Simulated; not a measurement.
Reactions of `C[SiH2]S[SiH](Cl)Cl`.

Program: an electronic-structure code. Geometries: PBE0-D4/def2-TZVP. ΔE: electronic, gas phase. CCSD(T)/CBS adds triple-zeta CCSD(T) − MP2 to the extrapolated MP2 energy (def2 sets, frozen cores). This one scheme is used for every species, atoms too. DFT in def2-TZVPP. Open shells (•) are unrestricted, without spin–orbit coupling. Spin–orbit coupling would lower the free atoms: a little for C, Cl, S, Si. Each species was taken in one conformer, which may not be the lowest.

```
                                                                                   reaction  MP2/CBS(def2) (kcal/mol)  B2PLYP (kcal/mol)  CCSD(T)/CBS(def2) (kcal/mol)
`C[SiH2]S[SiH](Cl)Cl` + `[CH3][Al]([CH3])[Cl]` → `C[SiH2][Al]([CH3])[Cl]` + `CS[SiH](Cl)Cl`                      33.2               29.3                          30.1
                                 `C[SiH2]S[SiH](Cl)Cl` + HCl → `Cl[SiH2]S[SiH](Cl)Cl` + CH₄                     -23.3              -23.2                         -22.2
                              `C[SiH2]S[SiH](Cl)Cl` + `C=C` → `C=C[SiH2]S[SiH](Cl)Cl` + CH₄                      -2.7               -1.8                          -2.0
                                `C[SiH2]S[SiH](Cl)Cl` + `BC` → `B[SiH2]C` + `CS[SiH](Cl)Cl`                      39.3               35.7                          36.3
                                         `C[SiH2]S[SiH](Cl)Cl` → `CS[SiH](Cl)Cl` + `[SiH2]`                      91.6               82.8                          85.3
         `C[SiH2]S[SiH](Cl)Cl` + `[CH3][AlH][OH]` → `[CH3][AlH][O][SiH2]C` + `S[SiH](Cl)Cl`                      -8.1              -12.0                          -9.7
                                  `C[SiH2]S[SiH](Cl)Cl` + H₂O → `O[SiH2]S[SiH](Cl)Cl` + CH₄                     -23.7              -25.9                         -23.6
                      `C[SiH2]S[SiH](Cl)Cl` + `N[SiH3]` → `C[SiH2]N[SiH3]` + `S[SiH](Cl)Cl`                       4.4                1.7                           3.1
                                  `C[SiH2]S[SiH](Cl)Cl` + NH₃ → `C[SiH2]N` + `S[SiH](Cl)Cl`                       8.3                4.4                           6.9
                                     `C[SiH2]S[SiH](Cl)Cl` → C• + 2 Cl• + 6 H• + S• + 2 Si•                     988.8              952.3                         973.1
```

Largest T1 diagnostic: 0.014, for `[SiH2]`.

Wall times of runs on species here (2 to 14 atoms): PBE0-D4/def2-TZVPP single point (21 runs), 0.2 to 9.5 s each on 2 to 4 threads, plus one NVIDIA H100 GPU for 4 of the runs; CCSD(T)/def2-TZVPP single point (21 runs), 0.25 s to 3 min each on 2 to 4 threads, plus one NVIDIA H100 GPU for 5 of the runs; PBE0-D4/def2-TZVP relaxation (21 runs), 0.65 s to 1.7 min each on 2 to 4 threads, plus one NVIDIA H100 GPU for 4 of the runs; PBE0-D4/def2-TZVP vibrational analysis (15 runs), 0.8 s to 8.4 min each on 2 to 4 threads. They ran on various AMD EPYC, Arm Neoverse and Intel Xeon processors (where recorded). Some hosts and some GPUs were shared, so the times are rough. The program was a development build.
